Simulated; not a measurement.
`[CH3][Ti]([OH])([OH])[Cl]` + `[NH2][Hf]([Cl])([Cl])[Cl]` → `[NH2][Ti]([OH])([OH])[Cl]` + `[CH3][Hf]([Cl])([Cl])[Cl]`  (redistribution)

Isolated molecules relaxed with PBE0-D4/def2-TZVP; ΔE leaves out vibrations. CCSD(T)/CBS adds triple-zeta CCSD(T) − MP2 to the extrapolated MP2 energy (def2 sets, frozen cores). Elements past krypton have def2 core potentials. For Hf, Ti outer-core shells are correlated without core-valence functions, which leaves a few kJ/mol of doubt a bond. Scalar relativity is left out up to krypton. Each species was taken in one conformer, which may not be the lowest.

`[CH3][Ti]([OH])([OH])[Cl]`:

```xyz
10

C    -1.128    0.561    0.781
Ti    0.583   -0.212   -0.047
O     0.045   -1.545   -1.078
O     1.305    1.132   -0.960
Cl    1.840   -0.887    1.647
H    -1.622   -0.208    1.381
H    -0.858    1.410    1.415
H    -1.801    0.895   -0.014
H     0.089   -2.482   -1.262
H     1.548    1.335   -1.864
```

`[NH2][Hf]([Cl])([Cl])[Cl]`:

```xyz
7

N     1.051   -0.544    0.480
Hf   -0.583    0.324   -0.265
Cl   -1.429    1.711    1.414
Cl    0.051    1.455   -2.210
Cl   -2.143   -1.332   -0.821
H     1.790   -0.972   -0.062
H     1.262   -0.642    1.464
```

`[NH2][Ti]([OH])([OH])[Cl]`:

```xyz
9

N    -0.963    0.354   -1.080
Ti    0.146    0.194    0.409
O     1.804    0.476   -0.177
O     0.002   -1.440    1.122
Cl   -0.486    1.684    1.942
H    -1.973    0.391   -1.049
H    -0.624    0.551   -2.011
H     2.628   -0.003   -0.082
H    -0.535   -2.208    0.926
```

`[CH3][Hf]([Cl])([Cl])[Cl]`:

```xyz
8

C    -0.279   -1.141   -0.027
Hf    0.238    0.974    0.023
Cl    0.317    1.542    2.281
Cl    2.308    1.131   -1.035
Cl   -1.469    2.057   -1.136
H    -1.248   -1.318    0.453
H     0.473   -1.740    0.499
H    -0.340   -1.505   -1.059
```

```csv
species,CCSD(T)/CBS(def2) energy (Eh)
`[CH3][Ti]([OH])([OH])[Cl]`,-1500.28693
`[NH2][Hf]([Cl])([Cl])[Cl]`,-1483.42216
`[NH2][Ti]([OH])([OH])[Cl]`,-1516.36985
`[CH3][Hf]([Cl])([Cl])[Cl]`,-1467.33267
```

(1) Work out ΔE.

Largest T1 diagnostic among the species: 0.024, so the coupled-cluster value is less sure than usual.

## Answers

(1) ΔE = (-1516.36985) + (-1467.33267) − (-1500.28693) − (-1483.42216) = 0.00657 Eh = +17.2 kJ/mol.

From BLYP to BHLYP (50 % exact exchange), in def2-TZVPP and without D4, ΔE moves by +9.1 kJ/mol. In def2-TZVPP, CCSD(T) changes the Hartree–Fock value by −9.3 kJ/mol (the triples alone add −4.8 kJ/mol) and MP2 changes it by −8.2 kJ/mol.

Wall-clock times of runs on species here (7 to 10 atoms): PBE0-D4/def2-TZVPP single point (4 runs), 3.5 to 6.5 s each on 2 to 4 threads; PBE0-D4/def2-TZVP relaxation (4 runs), 15 to 36 s each on 2 to 4 threads, plus one NVIDIA H100 GPU for one of the runs; PBE0-D4/def2-TZVP vibrational analysis (4 runs), 73 s to 2.4 min each on 2 to 4 threads, plus one NVIDIA H100 GPU for one of the runs; CCSD(T)/def2-TZVPP single point (4 runs), 4.9 s to 6.5 min each on 2 to 4 threads, plus one NVIDIA H100 GPU for one of the runs. They ran on various AMD EPYC and Arm Neoverse processors. The hosts and some GPUs were shared, and the program was a development build.
